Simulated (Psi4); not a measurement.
H$_{4}$BFS (SMILES BF.S), singlet, geometry from GFN2-xTB; DLPNO-MP2/cc-pVDZ in Psi4.

Input for Psi4:
```
memory 2 GB

molecule mol {
0 1
B    -0.553182   -0.561379   -0.853216
H    -0.354585   -1.718064   -0.734122
H    -1.652578   -0.140758   -0.930367
F     0.368472    0.106054   -1.584724
S     0.004068    0.147206    1.156250
H     1.303002   -0.059819    0.938338
H     0.088730    1.415750    0.754751
}

set {
  basis cc-pvdz
  reference rhf
  freeze_core true
}

energy('dlpno-mp2')
print_variables()
```

The log (banner, timings and long lists left out):

```
    SCF Algorithm Type (re)set to DF.

   => Loading Basis Set <=

    Name: CC-PVDZ
    Role: ORBITAL
    Keyword: BASIS

         ---------------------------------------------------------
                                   SCF
               by Justin Turney, Rob Parrish, Andy Simmonett
                          and Daniel G. A. Smith
                              RHF Reference
         ---------------------------------------------------------

  ==> Geometry <==

    Molecular point group: c1
    Full point group: C1

    Geometry (in Angstrom), charge = 0, multiplicity = 1:

       Center              X                  Y                   Z               Mass
    ------------   -----------------  -----------------  -----------------  -----------------
         B           -0.559545260104    -0.561895858479    -0.815282824979    11.009305360000
         H           -0.360948260104    -1.718580858479    -0.696188824979     1.007825032230
         H           -1.658941260104    -0.141274858479    -0.892433824979     1.007825032230
         F            0.362108739896     0.105537141521    -1.546790824979    18.998403162730
         S           -0.002295260104     0.146689141521     1.194183175021    31.972071174400
         H            1.296638739896    -0.060335858479     0.976271175021     1.007825032230
         H            0.082366739896     1.415233141521     0.792684175021     1.007825032230

  Running in c1 symmetry.

  Rotational constants: A =      0.89537  B =      0.15852  C =      0.14382 [cm^-1]
  Rotational constants: A =  26842.51936  B =   4752.36555  C =   4311.67613 [MHz]
  Nuclear repulsion =   99.090585206028919

  Charge       = 0
  Multiplicity = 1
  Electrons    = 34
  Nalpha       = 17
  Nbeta        = 17

  ==> Algorithm <==

  SCF Algorithm Type is DF.
  DIIS enabled.
  MOM disabled.
  Fractional occupation disabled.
  Guess Type is SAD.
  Energy threshold   = 1.00e-08
  Density threshold  = 1.00e-08
  Integral threshold = 1.00e-12

  ==> Primary Basis <==

  Basis Set: CC-PVDZ
    Blend: CC-PVDZ
    Number of shells: 32
    Number of basis functions: 66
    Number of Cartesian functions: 69
    Spherical Harmonics?: true
    Max angular momentum: 2

   => Loading Basis Set <=

    Name: (CC-PVDZ AUX)
    Role: JKFIT
    Keyword: DF_BASIS_SCF

  ==> Integral Setup <==

  SCF_SUBTYPE=INCORE selected. In-core MEM_DF algorithm will be used.
  Using in-core AOs.

  ==> MemDFJK: Density-Fitted J/K Matrices <==

[...]
  @DF-RHF Final Energy:  -524.01023748859120
    Total Energy =                       -524.0102374885912013
[...]

    Boys Localizer converged.

  ==> Forming Local MO Domains <==

    Auxiliary BFs per Local MO:
      Average =  165 AUX BFs (3 atoms)
      Min     =  104 AUX BFs (2 atoms)
      Max     =  244 AUX BFs (7 atoms)

    Projected AOs per Local MO:
      Average =   66 PAOs (7 atoms)
      Min     =   66 PAOs (7 atoms)
      Max     =   66 PAOs (7 atoms)

    Local MOs per Local MO:
      Average =   10 LMOs
      Min     =   10 LMOs
      Max     =   10 LMOs

    Screened 0 of 100 LMO pairs (0.00 %)
             0 pairs met overlap criteria
             10 pairs met energy criteria

    Screened LMO pair energy =  0.000000000000

  ==> Merging LMO Domains into LMO Pair Domains <==

    Auxiliary BFs per Local MO pair:
      Average =  212 AUX BFs (5 atoms)
      Min     =  104 AUX BFs (2 atoms)
      Max     =  244 AUX BFs (7 atoms)

    Local MOs per Local MO pair:
      Average =   10 LMOs
      Min     =   10 LMOs
      Max     =   10 LMOs

    Projected AOs per Local MO pair:
      Average =   66 PAOs (7 atoms)
      Min     =   66 PAOs (7 atoms)
      Max     =   66 PAOs (7 atoms)

    Coefficient sparsity in AO -> LMO transform:   0.00 %
    Coefficient sparsity in AO -> PAO transform:   0.00 %
    Coefficient sparsity in combined transforms:   0.00 %

    Storing transformed LMO/PAO integrals in sparse format.

  ==> Transforming 3-Index Integrals to LMO/PAO basis <==

  ==> Forming Pair Natural Orbitals <==

    Natural Orbitals per Local MO pair:
      Avg:  29 NOs
      Min:  21 NOs
      Max:  38 NOs

    PNO truncation energy = -0.000014863361

  ==> Local MP2 <==

    E_CONVERGENCE = 1.00e-06
    R_CONVERGENCE = 1.00e-06

                     Corr. Energy    Delta E     Max R
  @LMP2 iter   0:  -0.426749820560 -4.267e-01  1.001e-03
  @LMP2 iter   1:  -0.431520709672 -4.771e-03  3.053e-04
  @LMP2 iter   2:  -0.431711563049 -1.909e-04  5.675e-05
  @LMP2 iter   3:  -0.431724580212 -1.302e-05  1.453e-05
  @LMP2 iter   4:  -0.431725005451 -4.252e-07  1.755e-06
  @LMP2 iter   5:  -0.431725017404 -1.195e-08  5.676e-07

  Total DLPNO-MP2 Correlation Energy:  -0.431739880765
    MP2 Correlation Energy:            -0.431725017404
    LMO Truncation Correction:          0.000000000000
    PNO Truncation Correction:         -0.000014863361

  Variable Map:
  ----------------------------------------------------------------------------
[...]
  Array Variable Map:
  ----------------------------------------------------------------------------
[...]
[...]
```
